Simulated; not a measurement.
`[CH3][AlH][SiH](F)[SiH3]` + H₂S → `F[SiH]([SiH3])S` + `[CH3][AlH2]`  (cleavage of the Si–Al bond)

Calculated with an electronic-structure code (gas phase, PBE0-D4/def2-TZVP geometries, no zero-point term in ΔE). CCSD(T)/CBS adds triple-zeta CCSD(T) − MP2 to the extrapolated MP2 energy (def2 sets, frozen cores). This one scheme is used for every species. DFT in def2-TZVPP. B3LYP here is the variant with VWN-RPA as its local correlation; programs differ in this. HSE06 is defined as in plane-wave codes. One conformer a species, not always the lowest.

`[CH3][AlH][SiH](F)[SiH3]`:

```xyz
13

C     1.252    1.738    1.847
Al    1.282    0.189    0.664
Si   -0.191    0.021   -1.308
F    -1.009    1.403   -1.538
Si   -1.734   -1.743   -1.138
H     0.811    1.457    2.811
H     0.674    2.573    1.447
H     2.266    2.089    2.063
H     2.229   -1.055    0.971
H     0.587   -0.227   -2.561
H    -2.557   -1.610    0.096
H    -0.961   -3.014   -1.043
H    -2.648   -1.820   -2.310
```

H₂S:

Z-matrix (Å, degrees):
```
S
H 1 1.341
H 1 1.341 2 92.3
```

`F[SiH]([SiH3])S`:

```xyz
9

F     0.576   -1.933   -0.976
Si    0.893   -0.550   -0.228
Si   -0.950    0.868   -0.481
S     1.318   -0.853    1.831
H     2.162   -0.026   -0.788
H    -0.584    2.220    0.015
H    -1.378    0.958   -1.901
H    -2.072    0.335    0.338
H     0.034   -1.019    2.192
```

`[CH3][AlH2]`:

Cartesian coordinates in Å:
```
C 0.429 -0.744 -0.252
Al -0.534 0.865 0.285
H 0.389 -0.918 -1.330
H 1.490 -0.641 0.010
H 0.066 -1.640 0.259
H -0.688 2.090 -0.717
H -1.153 0.988 1.745
```

Problem. Is it downhill or uphill in electronic energy at CCSD(T)/CBS, and by how much? (An estimate is asked.)

Solution. The calculation gave: Downhill: ΔE = -66.9 kJ/mol.

Problem. What do these levels give: LDA (SPW92), B97M-V, r2SCAN0-D4, HSE06-D4, BHLYP-D4, ωB97M-V, BLYP, PBE0, B3LYP, LC-ωPBE, MP2/def2-TZVPP, CCSD(T)/def2-TZVPP? (Best estimate.)

Solution. Computed: LDA (SPW92) -59.5, B97M-V -76.4, r2SCAN0-D4 -68.1, HSE06-D4 -59.8, BHLYP-D4 -69.4, ωB97M-V -73.0, BLYP -60.4, PBE0 -59.7, B3LYP -63.8, LC-ωPBE -64.6, MP2/def2-TZVPP -75.7, CCSD(T)/def2-TZVPP -64.5 kJ/mol.

Largest T1 diagnostic among the species: 0.013.

Leaving LDA and LC-ωPBE aside and taking each functional with its dispersion term where it has one, the values, not all of them listed here, spread over 20.0 kJ/mol, from B97M-V to PBE-D4. LDA lies −3.9 kJ/mol from PBE without D4. From BLYP to BHLYP (50 % exact exchange), in def2-TZVPP and without D4, ΔE moves by −8.8 kJ/mol.

Wall times of runs on species here (3 to 13 atoms): HSE06-D4/def2-TZVPP single point, 1.6 s on 2 threads; PBE0-D4/def2-TZVPP single point (4 runs), 0.25 to 4.1 s each on 2 to 4 threads; r2SCAN0-D4/def2-TZVPP single point (4 runs), 0.55 to 7 s each on 2 to 4 threads; B97M-V/def2-TZVPP single point (4 runs), 0.55 to 12 s each on 2 to 4 threads; PBE0-D4/def2-TZVP relaxation (4 runs), 0.6 to 53 s each on 2 to 4 threads; PBE0-D4/def2-TZVP vibrational analysis (4 runs), 2.9 s to 3 min each on 2 to 4 threads. They ran on Arm Neoverse V2 or Intel Xeon at 2.8 GHz (where recorded). Some hosts were shared, and the program was a development build.
